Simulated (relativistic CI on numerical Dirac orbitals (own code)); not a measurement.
Computed by Dirac-Coulomb-Breit CI, orbitals from a KLI potential per configuration, model QED (radiative potential, 1s self-energy scaled to tabulated hydrogen-like ionisation energies), unscaled Slater integrals (own radial code, finite nucleus).

The strongest absorption lines from the ground level of an ion, among the configurations computed and to levels below about 1350 eV (vacuum wavelength in nm, gf): 1.5603 (2), 1.5646 (2.5), 1.5679 (3.7), 1.6242 (0.076), 1.7764 (0.73), 3.2161 (2.8), 3.2649 (1.4), 3.4780 (0.2).

(1) Which ion is it?
A. Bh⁷²⁺
B. Md⁶⁶⁺
C. Md⁶⁴⁺
D. Nh⁷⁸⁺

Answers

(1) B. Md⁶⁶⁺ has 35 electrons and the ground level 4s2 4p5 2P°_3/2; the strongest line goes to 4s2 4p4 4d 2D_5/2. The pattern of lines fixes the number of electrons, and along that sequence the line energies rise steadily with the charge (about as its square where n changes within one kind of shell, about linearly where n is kept but much faster in heavy ions where fine structure, which grows about as Z⁴, sets the gap, and irregularly where shells cross), which fixes Z. Configurations outside the model, such as inner-shell arrays, can give stronger lines. At this charge energies of transitions that change n are usually good to better than 1 %, and those within a shell (Δn = 0) to a few per cent.

LS names give the leading component of a level, which can be under half, so a name can repeat, a term be missing and a line seem to break the LS rules.

The calculation behind this took 2.5 s (wall time) on one thread of Arm Neoverse N1. The host was shared with other jobs, which can slow a run.
